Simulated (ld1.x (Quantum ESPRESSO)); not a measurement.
## Building the TM potential for tin (PBEsol, scalar-relativistic).

tin, norm-conserving Troullier–Martins (Kleinman–Bylander form), made with ld1.x (Quantum ESPRESSO) 7.5 (PBEsol, scalar-relativistic). Core [Kr] 4d10, reference 5s2 5p2. Waves: 5s (bound): rc 1.75 bohr; 5p (bound): rc 2.15 bohr; 5d channel at 0.4 Ry: rc 1.80 bohr. Local part: all-electron potential smoothed inside 1.45 bohr (lloc = -1). Core correction: a·sin(br)/r model core, default radius (core density twice the valence density).

All-electron outer shells of the reference configuration (PBEsol, scalar-relativistic, ld1.x):

```
shell  level (eV)  outermost node (bohr)  outermost maximum (bohr)
   4p      -89.56                   0.41                      0.79
   4d      -25.79                   0.39                      0.88
   5s      -10.59                   0.98                      2.01
   5p       -3.71                   1.09                      2.55
```

Problem. Estimate the cutoffs (Ry, on a coarse ladder) from which the occupation-weighted sum of valence levels, in a spherical-Bessel basis at the reference potential, stays within 10 and 1 mRy of its value at 400 Ry.

Solution. 21 Ry and 50 Ry.

Problem. Does the potential have ghost states?

Solution. Ghost states, extra bound levels that the all-electron valence spectrum of the same l lacks: s at -97.3 eV, d at -66.3 eV, p at -5.1 eV. A true bound ghost makes a file unfit for plane-wave use. The logarithmic derivative shows an extra or strongly shifted pseudo pole above the reference energy (d near 1.54 Ry).

Problem. Which valence shell sets the plane-wave cutoff?

Solution. 5s: its level needs 40 Ry to come within 1 mRy, against 12 Ry for 5p.

Its largest configuration-test error is -372 meV (5s1 5p0). 5 of 7 tests not solved or not reliable. Not counted: 5s2 5p2.3 (solver errors, printed error -81.9 eV); 5s0 5p4 (solver errors, printed error -60.2 eV); 5s1 5p3 (solver errors, printed error -59.0 eV); 2 more.

The calculation behind this took 1.5 s on one thread (processor not recorded).
